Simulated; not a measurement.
Results of a calculation; reference values are marked as such.
Task: Numerical settings for the thorium ion Th30+, [Kr] 4d10 4f14. Level of theory: Dirac Kohn-Sham, PBE, spin-unpolarised, spherical densities, finite nucleus; Fermi nuclear charge, rms radius 5.7848 fm (a radial shooting solver on a logarithmic mesh with Libxc functionals). The defaults (mesh step 0.008 in ln r, mesh end at 40 bohr or more with all orbitals vanishing there, Anderson mixing 0.5 over 9 steps, residual threshold near 1e-9 with the energy settled to 1e-9 hartree or 1e-11 of itself, here a cap of 95 iterations) give E = -26113.016 hartree and 4f7/2 at -1123.0 eV in 14 iterations. Run on one thread of a shared host, so times are rough (Arm Neoverse V1): 0.12 s of CPU time, 0.12 s wall, 14 iterations on 2189 mesh points. One setting is changed at a time: mesh step in ln r 0.2; mesh step in ln r 0.08; mesh step in ln r 0.02; mesh end (bohr) 400; mesh end (bohr) 5; residual threshold 1e-05; residual threshold 1e-16; mixing 1; linear mixing, mixing 0.5; linear mixing, mixing 0.8; mixing history 3; iteration cap 8. Which runs fail to converge, and which converge to a wrong energy?

Result: Not converged within the cap: mesh step in ln r 0.2; mesh step in ln r 0.08; residual threshold 1e-16; iteration cap 8. No run marked as converged misses the energy by more than 1 mhartree.
